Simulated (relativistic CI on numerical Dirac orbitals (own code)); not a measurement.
Sensitivity of the levels of Bh⁷⁰⁺ to α and to the nuclear radius

These numbers are calculated, not measured: Dirac-Coulomb-Breit CI, orbitals from a KLI potential per configuration, derivatives by finite differences, unscaled Slater integrals, QED left out (own radial code, finite nucleus).

CI space (outside the closed core [Ar] 3d10): 4s²4p⁶4d, 4s²4p⁶4f, 4s²4p⁵4d², 4s²4p⁵4d4f, 4s4p⁶4d², 4s4p⁶4d4f. Double excitations out of closed p, d and f shells are left out; levels of such configurations are missing from the list, as are those of other unlisted configurations, and high levels can miss mixing partners.

With x = (α/α₀)² − 1 an excitation energy changes as ω = ω₀ + qx; K = 2q/ω₀ is the relative enhancement. Terms are leading LS components, so labels can repeat. The field-shift factor is F = δν/δ⟨r²⟩ for the transition from the lowest level.

Lowest level 4s²4p⁶4d ²D3/2.

| Level | ω₀ (cm⁻¹) | q (cm⁻¹) | K | F (GHz/fm²) |
| --- | --- | --- | --- | --- |
| 4s²4p⁶4d ²D5/2 | 1050916 | 1.103e+06 | 2.1 | 218 |
| 4s²4p⁵4d² ⁴D°3/2 | 2266934 | 212700 | 0.188 | 257 |
| 4s²4p⁵4d² ⁴D°1/2 | 2300399 | 234000 | 0.203 | 267 |
| 4s²4p⁵4d² ⁴F°5/2 | 2320236 | 218200 | 0.188 | 257 |
| 4s²4p⁵4d² ²G°7/2 | 2331238 | 209700 | 0.18 | 248 |
| 4s²4p⁵4d² ²P°3/2 | 2458056 | 226100 | 0.184 | 264 |
| 4s²4p⁵4d² ⁴D°5/2 | 3274471 | 1.311e+06 | 0.801 | 470 |
| 4s²4p⁵4d² ⁴G°9/2 | 3313919 | 1.31e+06 | 0.791 | 459 |
| 4s²4p⁵4d² ⁴F°7/2 | 3330160 | 1.316e+06 | 0.79 | 468 |
| 4s²4p⁵4d² ⁴D°3/2 | 3360624 | 1.321e+06 | 0.786 | 479 |
| 4s²4p⁵4d² ⁴P°5/2 | 3364808 | 1.317e+06 | 0.783 | 474 |
| 4s²4p⁵4d² ²H°11/2 | 3376387 | 1.309e+06 | 0.775 | 459 |
| 4s²4p⁵4d² ²G°7/2 | 3384996 | 1.31e+06 | 0.774 | 474 |

At this charge energies of transitions that change n are usually good to better than 1 %, and those within a shell (Δn = 0) to a few per cent.
